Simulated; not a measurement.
Reactions of C$_{4}$H$_{7}$B (`C#CBCC`).

Gas-phase electronic energies from the program, PBE0-D4/def2-TZVP geometries. CCSD(T)/CBS is the MP2 limit (def2-TZVPP, def2-QZVPP) plus CCSD(T) − MP2 in def2-TZVPP, frozen cores. This one scheme is used for every species. DFT in def2-TZVPP. B3LYP here is the variant with VWN-RPA as its local correlation; programs differ in this. Each species was taken in one conformer, which may not be the lowest.

```csv
reaction,ωB97M-V (kJ/mol),B3LYP-D4 (kJ/mol),CCSD(T)/CBS(def2) (kJ/mol)
`C#CBCC` + H₂O → `C#CBCO` + CH₄,37,33,46
`C#CBCC` + H–F → `C#CBF` + `CC`,-140,-143,-133
`C#CBCC` + `O[SiH3]` → `CCBO[SiH3]` + `C#C`,-86,-83,-85
`C#CBCC` + `CCCCSC` → `CCBSC` + `C#CCCCC`,-68,-66,-68
```

Largest T1 diagnostic: 0.015, for `C#CBF`.

Wall times of runs on species here: PBE0-D4/def2-TZVP vibrational analysis (11 runs), 0.8 s to 4 min each. They ran on 2 to 4 threads of AMD EPYC 7R13 or Arm Neoverse V1 (where recorded), plus one NVIDIA H100 GPU for one of the runs. Some shared hosts and GPUs; development build.
